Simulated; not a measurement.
All-electron atom: Ba IV in [Kr] 4d10 5s1.5 5p5 5d0.5 (fractional occupations, a model configuration).

Method: Dirac Kohn-Sham, exchange-only B88, spin-unpolarised, spherical densities, finite nucleus; open shells fill j = l - 1/2 first; Fermi nuclear charge, rms radius 4.8378 fm; computed with a radial shooting solver on a logarithmic mesh with Libxc functionals.

Energy parts (eV):
| part | energy |
|---|---|
| total | -221349.12 |
| kinetic | 236354.51 |
| electron-nucleus | -537001.97 |
| Hartree | 84613.08 |
| exchange | -5314.73 |

Orbitals (lengths in bohr, moments of r in powers of bohr; r(max) is where P^2 peaks):
orbital  occ.  eigenvalue (eV)   <1/r>      <r^4>   r(max)  small-component weight
1s1/2       2        -37258.12   60.70  2.074e-06  0.01642                4.28e-02
2s1/2       2        -5909.181   14.25  0.0003458  0.09302                9.24e-03
2p1/2       2        -5568.521   14.24  0.0002187  0.07106                9.27e-03
2p3/2       4        -5186.607   12.99  0.0002685  0.07613                8.75e-03
3s1/2       2        -1267.928   5.120    0.01439   0.2665                2.79e-03
3p1/2       2        -1124.856   5.033    0.01352   0.2531                2.73e-03
3p3/2       4        -1051.048   4.724    0.01580   0.2642                2.59e-03
3d3/2       4        -799.8007   4.585    0.01238   0.2132                2.47e-03
3d5/2       6        -784.0639   4.506    0.01300   0.2164                2.43e-03
4s1/2       2        -269.6095   2.104     0.3827   0.6251                8.43e-04
4p1/2       2        -217.5809   1.999     0.4572   0.6371                7.79e-04
4p3/2       4        -202.1482   1.899     0.5324   0.6612                7.33e-04
4d3/2       4        -117.0962   1.674     0.8730   0.6903                5.92e-04
4d5/2       6        -114.4667   1.649     0.9170   0.6983                5.80e-04
5s1/2     1.5         -57.7757  0.8302      11.84    1.454                1.89e-04
5p1/2       2         -43.6313  0.7382      18.80    1.591                1.53e-04
5p3/2       3         -41.2863  0.7056      21.87    1.654                1.43e-04
5d3/2     0.5         -22.2443  0.5168      77.06    2.135                8.10e-05
5d5/2       0         -21.9858  0.5107      80.33    2.160                7.94e-05

The highest occupied level is 5d3/2 at -22.244 eV. Summed over all electrons, <r^2> = 40.07 bohr^2, which gives a Langevin (diamagnetic) susceptibility term of -31.7 x 10^-6 cm^3/mol. The density falls to 0.001 e/bohr^3 at r = 3.71 bohr. The electron density at the nucleus is 3.228e+05 e/bohr^3.

Run on one thread of a shared host, so times are rough (Arm Neoverse V2): 0.12 s of CPU time, 0.12 s wall, 14 iterations on 2213 mesh points.
